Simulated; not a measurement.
U IV, 89 electrons, occupied as [Rn] 5f2.5 7s0.5 (fractional occupations, a model configuration). Calculated with a radial shooting solver on a logarithmic mesh with Libxc functionals: scalar-relativistic Kohn-Sham, SCAN, spin-unpolarised, spherical densities, finite nucleus; meta-GGA in the generalised Kohn-Sham scheme; Fermi nuclear charge, rms radius 5.8571 fm.

Normalised radial functions P(r) = r R(r), r in bohr:

| r | 5s | 6s | 7s |
|---|---|---|---|
| 0.003042 | 0.2611 | 0.1181 | 0.0529 |
| 0.004156 | 0.2837 | 0.1283 | 0.0575 |
| 0.005678 | 0.2869 | 0.1298 | 0.0582 |
| 0.007757 | 0.2565 | 0.1159 | 0.0520 |
| 0.0106 | 0.1761 | 0.0795 | 0.0356 |
| 0.01448 | 0.0351 | 0.0157 | 0.0070 |
| 0.01978 | -0.1570 | -0.0713 | -0.0320 |
| 0.02702 | -0.3485 | -0.1578 | -0.0707 |
| 0.03691 | -0.4332 | -0.1956 | -0.0876 |
| 0.05043 | -0.2838 | -0.1270 | -0.0568 |
| 0.06889 | 0.1249 | 0.0589 | 0.0266 |
| 0.09412 | 0.5472 | 0.2482 | 0.1113 |
| 0.1286 | 0.5089 | 0.2235 | 0.0996 |
| 0.1757 | -0.1823 | -0.0965 | -0.0445 |
| 0.24 | -0.8456 | -0.3789 | -0.1694 |
| 0.3278 | -0.4787 | -0.1561 | -0.0648 |
| 0.4479 | 0.7564 | 0.4084 | 0.1873 |
| 0.6119 | 1.4893 | 0.4940 | 0.2038 |
| 0.8359 | 1.1205 | -0.1879 | -0.1256 |
| 1.142 | 0.4203 | -0.9012 | -0.3780 |
| 1.56 | 0.0772 | -0.9320 | -0.1409 |
| 2.131 | 0.0064 | -0.5055 | 0.3763 |
| 2.912 | 0.0002 | -0.1480 | 0.6658 |
| 3.978 | 0.0000 | -0.0205 | 0.5238 |
| 5.435 | 0.0000 | -0.0011 | 0.2095 |
| 7.425 | 0.0000 | 0.0000 | 0.0381 |
| 10.14 | 0.0000 | 0.0000 | 0.0026 |

5s: eigenvalue -340.07 eV, 4 radial nodes at r = 0.0154, 0.0635, 0.164, 0.374 bohr, <r> = 0.668 bohr, 90 % of the charge inside 0.942 bohr. 6s: eigenvalue -73.599 eV, 5 radial nodes at r = 0.0154, 0.0632, 0.163, 0.358, 0.780 bohr, <r> = 1.46 bohr, 90 % of the charge inside 2.07 bohr. 7s: eigenvalue -22.278 eV, 6 radial nodes at r = 0.0154, 0.0632, 0.162, 0.356, 0.755, 1.71 bohr, <r> = 3.25 bohr, 90 % of the charge inside 4.58 bohr.

Run time: the calculation behind this took 0.54 s (wall time) on one thread (processor not recorded).
